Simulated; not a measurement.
Breaking the Ga1–H2 bond in GaH (multiplicity 1 held). Energies count from the point at 1.689 Å.


Restricted levels (R-, RO-) in cc, def2 and unpolarised 6-31G sets keep to the state of the molecule at rest. Unrestricted levels (U-) break spin symmetry where that is lower. Active spaces are followed from rest. Levels need not reach the same state.

Frozen-core correlation. Filled d and f shells under p-block atoms count as core.

Programs: an electronic-structure code with Gaussian orbitals. Each number belongs to the level named beside it.

```tsv
level	energy at R = 6.756 Å (kcal/mol)
R-B3LYP/cc-pVTZ	94.38
R-wB97X-V/cc-pVTZ	126.21
U-wB97X-V/cc-pVTZ	?
U-MP2/cc-pVTZ	63.79
R-SCS-MP2/cc-pVTZ	?
U-SCS-MP2/cc-pVTZ	66.59
U-CCSD/cc-pVTZ	67.28
R-CCSDT(Q)/cc-pVTZ	66.88
SC-NEVPT2 on CASSCF(4,5)/cc-pVTZ	64.37
```

Question: Fill in the missing entries.

Answer: 
- U-wB97X-V/cc-pVTZ, energy at R = 6.756 Å (kcal/mol): 69.34
- R-SCS-MP2/cc-pVTZ, energy at R = 6.756 Å (kcal/mol): 84.91

Doubts at one or more of the structures used: a restricted determinant that unrestricted orbitals would lower (R-B3LYP/cc-pVTZ, R-wB97X-V/cc-pVTZ, R-SCS-MP2/cc-pVTZ, R-CCSDT(Q)/cc-pVTZ); a spin-contaminated determinant (U-wB97X-V/cc-pVTZ, U-MP2/cc-pVTZ, U-SCS-MP2/cc-pVTZ, U-CCSD/cc-pVTZ); other coupled-cluster roots lie near (R-CCSDT(Q)/cc-pVTZ); T1 above 0.05 (R-CCSDT(Q)/cc-pVTZ).
